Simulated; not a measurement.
Values are calculated unless marked as measured or tabulated.
Species: Fm LXXXIII. Configuration: [Ar] (the NIST ground configuration).

Code: a radial shooting solver on a logarithmic mesh with Libxc functionals. Model: scalar-relativistic Kohn-Sham, BLYP, spin-polarised, spherical densities, finite nucleus; Fermi nuclear charge, rms radius 5.89 fm (estimated from 0.836 A^(1/3) + 0.57 fm).

Energy parts (hartree):
| part | energy |
|---|---|
| total | -25935.4841 |
| kinetic | 33370.3276 |
| electron-nucleus | -61227.2864 |
| Hartree | 2190.2369 |
| exchange-correlation | -268.7622 |

Orbitals (lengths in bohr, moments of r in powers of bohr; r(max) is where P^2 peaks; r(90%) holds 90 % of the orbital's charge):
| orbital | occ. | eigenvalue (hartree) | <r^2> | r(max) | r(90%) |
|---|---|---|---|---|---|
| 1s | 2 | -5519.089 | 0.0002049 | 0.006919 | 0.0224 |
| 2s | 2 | -1285.296 | 0.002982 | 0.04212 | 0.0783 |
| 2p | 6 | -1087.198 | 0.002783 | 0.03690 | 0.0780 |
| 3s | 2 | -503.6720 | 0.01749 | 0.1165 | 0.181 |
| 3p | 6 | -447.4080 | 0.01876 | 0.1198 | 0.189 |

The highest occupied level is 3p at -12174.6 eV. Summed over all electrons, <r^2> = 0.1706 bohr^2, which gives a Langevin (diamagnetic) susceptibility term of -0.135 x 10^-6 cm^3/mol. The density falls to 0.001 e/bohr^3 at r = 0.42 bohr.

Time and hardware: the run behind this took 0.16 s of wall time on one thread (processor not recorded).
